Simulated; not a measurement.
Basis sets compared for W(CH)F3 (CHF₃W). Charge 0, multiplicity 1. Geometry r2SCAN-D4/def2-SVP. The program on 4 threads of INTEL XEON PLATINUM 8581C on a shared host; times are rough, and most runs start from earlier orbitals.

```xyz
6

W    -0.1881    0.4740    0.1671
C     0.4220   -1.0647   -0.3753
H     0.8054   -2.0308   -0.7158
F    -2.0397    0.3310   -0.0536
F     0.6305    1.7116   -0.9715
F     0.3699    0.5788    1.9491
```

In the def2 sets W takes a core potential; there is no spin–orbit coupling. The restricted singlet is unstable towards broken spin symmetry in Hartree–Fock (as tested in another run); at PBE-D4/def2-SVP, PBE-D4/def2-TZVPD, r2SCAN-D4/def2-TZVP, r2SCAN-D4/def2-TZVPD and others this wasn't settled.

```tsv
level	functions	energy (Eh)	HOMO (eV)	LUMO (eV)	wall time
PBE-D4/def2-SVP	93	-404.8990	-6.48	-2.77	0.4 s
PBE-D4/def2-TZVP	170	-405.3252	-6.53	-2.91	0.7 s
r2SCAN-D4/def2-TZVP (with forces)	170	-405.4980	-6.81	-2.79	1.4 s
PBE0-D4/def2-SVP	93	-404.8214	-7.89	-1.94	0.5 s
PBE0-D4/def2-TZVP	170	-405.2499	-7.87	-2.00	0.9 s
```

**Question.** Estimate the rows for PBE-D4/def2-TZVPD, r2SCAN-D4/def2-TZVPD, PBE0-D4/def2-TZVPD.

**Answer.** 
```json
{"level": "PBE-D4/def2-TZVPD", "functions": "209", "energy (Eh)": "-405.3287", "HOMO (eV)": "-6.56", "LUMO (eV)": "-2.95", "wall time": "1 s"}
{"level": "r2SCAN-D4/def2-TZVPD", "functions": "209", "energy (Eh)": "-405.5014", "HOMO (eV)": "-6.81", "LUMO (eV)": "-2.80", "wall time": "1.6 s"}
{"level": "PBE0-D4/def2-TZVPD", "functions": "209", "energy (Eh)": "-405.2533", "HOMO (eV)": "-7.88", "LUMO (eV)": "-2.03", "wall time": "1.3 s"}
```

Hardware for the timed runs behind this: 4 threads of Intel Xeon Platinum 8581C. The machines were shared, and the program was a development build.
